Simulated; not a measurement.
Input (PBE0/STO-3G):

Input:
```yaml
crystal:
  periodic: [false, false, false]
  atoms:
    - {symbol: Ag, position_ang: [-0.00000000, -0.00000000, -0.66703697]}
    - {symbol: Cl, position_ang: [0.00000000, 0.00000000, 1.84416103]}
basis:
  gaussian:
    orbitals: STO-3G
hamiltonian:
  xc: {name: PBE0}
total_charge: -1
magnetization: {spin_polarized: true, initial_magnetization: 1}
```

End of the output:

```
WARN dft: RAYON_NUM_THREADS=1 ignored (pool sized by the plan → 1); use --threads N
Functional definition: PBE0
integrals: 0.01 GiB planned
428 factors; integrals over basis functions are off by at most 5.3e-4 eV
mean field: 0.19 GiB planned
mean field evaluation 1: about -152444.1181 eV, gradient 4.1e1 eV
mean field evaluation 2: about -152428.9482 eV, gradient 6.0e1 eV
mean field evaluation 4: about -152470.7783 eV, gradient 4.5e0 eV
mean field evaluation 8: about -152471.1765 eV, gradient 1.0e-1 eV
mean field evaluation 16: about -152471.1768 eV, gradient 3.3e-5 eV
mean field evaluation 32: about -152471.4797 eV, gradient 2.1e-5 eV
mean field -152471.47965625 eV, -5603.2235284863 hartree, gradient 1.7e-7 eV, S^2 0.751325; 4 other end points of the search recorded, 0 dependent functions left out
reference -152471.47967088 eV, -5603.2235290239 hartree; 33, 32 occupied and 3, 4 virtual orbitals, 428 factors
Total energy: -152471.47967088 eV, -5603.2235290239 hartree
```
